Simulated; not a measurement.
Species: the polonium ion Po2+. Configuration: [Hg] 6p2. Calculated with a radial shooting solver on a logarithmic mesh with Libxc functionals: scalar-relativistic Kohn-Sham, r2SCAN, spin-polarised, spherical densities, finite nucleus; open shells are filled with parallel spins first (spin-orbit coupling, left out, can overturn this in heavy ions); meta-GGA in the generalised Kohn-Sham scheme; Fermi nuclear charge, rms radius 5.5628 fm.

Normalised radial functions P(r) = r R(r), r in bohr:

r         5p down    5d up    6p up
0.002302   0.0128   0.0001   0.0044
0.003119   0.0209   0.0003   0.0072
0.004228   0.0338   0.0006   0.0117
0.005684   0.0534   0.0014   0.0185
0.007703   0.0837   0.0031   0.0290
0.01036    0.1263   0.0066   0.0438
0.01404    0.1848   0.0141   0.0641
0.01902    0.2537   0.0294   0.0880
0.02558    0.3147   0.0578   0.1090
0.03466    0.3355   0.1088   0.1161
0.0466     0.2646   0.1854   0.0913
0.06316    0.0580   0.2842   0.0194
0.0856    -0.2457   0.3638  -0.0859
0.1151    -0.4607   0.3444  -0.1594
0.156     -0.3404   0.1411  -0.1151
0.2114     0.1762  -0.2243   0.0661
0.2842     0.6486  -0.5170   0.2243
0.3852     0.4891  -0.4387   0.1496
0.5178    -0.3205   0.0742  -0.1452
0.7018    -1.1009   0.7240  -0.3632
0.9512    -1.1812   1.0459  -0.2044
1.279     -0.7292   0.9119   0.2360
1.733     -0.2671   0.5457   0.6421
2.349     -0.0554   0.2290   0.7333
3.158     -0.0062   0.0656   0.5228
4.28      -0.0003   0.0104   0.2254
5.754     0.0000   0.0008   0.0566
7.798     0.0000   0.0000   0.0067

5p down: eigenvalue -127.03 eV, 3 radial nodes at r = 0.0672, 0.193, 0.467 bohr, <r> = 0.922 bohr, 90 % of the charge inside 1.32 bohr. 5d up: eigenvalue -52.446 eV, 2 radial nodes at r = 0.177, 0.500 bohr, <r> = 1.17 bohr, 90 % of the charge inside 1.75 bohr. 6p up: eigenvalue -22.215 eV, 4 radial nodes at r = 0.0671, 0.192, 0.453, 1.10 bohr, <r> = 2.46 bohr, 90 % of the charge inside 3.54 bohr.

The calculation behind this took 0.33 s (wall time) on one thread (processor not recorded).
